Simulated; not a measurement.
A set of 12 reactions (substitution), with CCSD(T)/CBS values in kJ/mol:

| reaction | ΔE |
| --- | --- |
| `FC1(Cl)CO1` + CH₃OH → `COC1(F)CO1` + HCl | -39.7 |
| `FC[NH][SnH3]` + `N=C=O` → `O=C=NCF` + `[NH2][SnH3]` | 25.1 |
| `O[SiH2]/C=C\[SiH](O)F` + H₂Se → `O[SiH2]/C=C/[SeH]` + `O[SiH2]F` | 47.9 |
| `CNBOCF` + `[CH3][GaH][NH2]` → `[CH3][GaH][NH]CF` + `CNBO` | -21.0 |
| `O=C(O)C[SiH2]F` + H₂Se → `O=C(O)[SeH]` + `C[SiH2]F` | 6.7 |
| `CCCCC(O)CC` + HCl → `CCCCCl` + `CCCO` | 30.5 |
| `N=C(S)S` + H–F → `N=C(F)S` + H₂S | 19.6 |
| `C=C([SiH3])SC` + `OB([SiH3])Cl` → `COB([SiH3])Cl` + `C=C([SiH3])S` | 48.1 |
| `CB(C)N[SiH3]` + `FB(S)Cl` → `CSB(F)Cl` + `CBN[SiH3]` | 50.1 |
| `COC(F)CCl` + H–F → `COC(F)F` + `CCl` | 16.4 |
| `CCCCC(O)CC` + `NN` → `CCNN` + `CCC(O)CC` | 15.8 |
| `C=CS[SiH2]C` + `N=C(F)Cl` → `C/N=C(/F)Cl` + `C=CS[SiH3]` | 67.2 |

Program: an electronic-structure code. Geometries: PBE0-D4/def2-TZVP. ΔE: electronic, gas phase. CCSD(T)/CBS is the MP2 limit (def2-TZVPP, def2-QZVPP) plus CCSD(T) − MP2 in def2-TZVPP, frozen cores. This one scheme is used for every species. Double bonds are as drawn, so ΔE can hold a change between cis and trans. Functionals use def2-TZVPP. B3LYP here is the variant with VWN-RPA as its local correlation; programs differ in this. Elements past krypton have def2 core potentials. For Ga, Se, Sn outer-core shells are correlated without core-valence functions, which leaves a few kJ/mol of doubt a bond. Scalar relativity is left out up to krypton. Each species was taken in one conformer, which may not be the lowest.

Task: Give the mean, mean absolute and largest difference (level minus CCSD(T)/CBS, kJ/mol) for: PBE-D4, r2SCAN-D4, PBE0-D4, B3LYP-D4, ωB97M-V, B2PLYP, r2SCAN, HF/def2-TZVPP, MP2/def2-TZVPP, CCSD/def2-TZVPP, CCSD(T)/def2-TZVPP, HF/def2-QZVPP, MP2/CBS(def2), CCSD/CBS(def2). (An estimate is asked.)

Result: The calculation gave: 
| level | mean | mean absolute | largest |
| --- | --- | --- | --- |
| PBE-D4 | -4.8 | 6.1 | -14.0 |
| r2SCAN-D4 | -4.8 | 5.3 | -18.2 |
| PBE0-D4 | -3.4 | 4.1 | -12.3 |
| B3LYP-D4 | -5.1 | 5.7 | -14.1 |
| ωB97M-V | -2.3 | 4.2 | -17.7 |
| B2PLYP | -6.3 | 6.4 | -15.3 |
| r2SCAN | -5.7 | 6.2 | -20.1 |
| HF/def2-TZVPP | -11.1 | 13.6 | -35.0 |
| MP2/def2-TZVPP | -0.4 | 2.9 | -8.8 |
| CCSD/def2-TZVPP | -2.7 | 4.0 | -12.7 |
| CCSD(T)/def2-TZVPP | -1.9 | 2.8 | -8.1 |
| HF/def2-QZVPP | -11.1 | 13.7 | -34.7 |
| MP2/CBS(def2) | 1.5 | 4.6 | 12.4 |
| CCSD/CBS(def2) | -0.8 | 1.5 | -4.6 |

The largest T1 diagnostic in the set is 0.018, for `N=C=O` (customary mark 0.02).

CCSD(T)/CBS is a level of theory with its own doubt, and the functionals carry their triple-zeta basis error, so these figures describe this set and don't rank the functionals.

Wall times of runs on species here (2 to 24 atoms): PBE-D4/def2-TZVPP single point (44 runs), 0.2 to 6 s each on 2 to 4 threads, plus one NVIDIA H100 GPU for 3 of the runs; r2SCAN-D4/def2-TZVPP single point (44 runs), 0.45 to 11 s each on 2 to 4 threads, plus one NVIDIA H100 GPU for 3 of the runs; PBE0-D4/def2-TZVP relaxation (44 runs), 0.6 s to 1.8 min each on 2 to 4 threads, plus one NVIDIA H100 GPU for 5 of the runs; PBE0-D4/def2-TZVP vibrational analysis (31 runs), 1.2 s to 4.8 min each on 2 to 4 threads, plus one NVIDIA H100 GPU for one of the runs. They ran on various AMD EPYC, Arm Neoverse and Intel Xeon processors (where recorded). Some hosts and some GPUs were shared with other jobs. The program was a development build.
